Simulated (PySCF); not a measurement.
## From orbital energies to the Hartree-Fock energy

System: CH₂Cl (SMILES [CH2-]Cl), charge -1, singlet, at a GFN2-xTB geometry. Level: PySCF with HF/cc-pVDZ. Sums are taken with unrounded values, so a last digit can differ.

Occupied orbital energies (Eh, each doubly occupied): -104.55945, -10.98551, -10.28487, -7.75219, -7.74999, -7.74979, -0.83788, -0.58907, -0.30175, -0.25963, -0.21751, -0.17775, -0.05827. One-electron energy -778.53444 Eh, nuclear repulsion 42.33847 Eh.

Problem. Work out the total energy, and say why twice the sum of orbital energies isn't the electronic energy.

Solution. Twice the sum of the occupied levels is -303.04733 Eh. It holds the one-electron energy once and the electron-electron energy twice, since each pair is counted from both sides: 2Σε = E1 + 2 E2. So E2 = (-303.04733 - (-778.53444))/2 = 237.74355 Eh, and E = E1 + E2 + E_nuc = -498.45241 Eh. PySCF's converged energy is -498.45241 Eh.
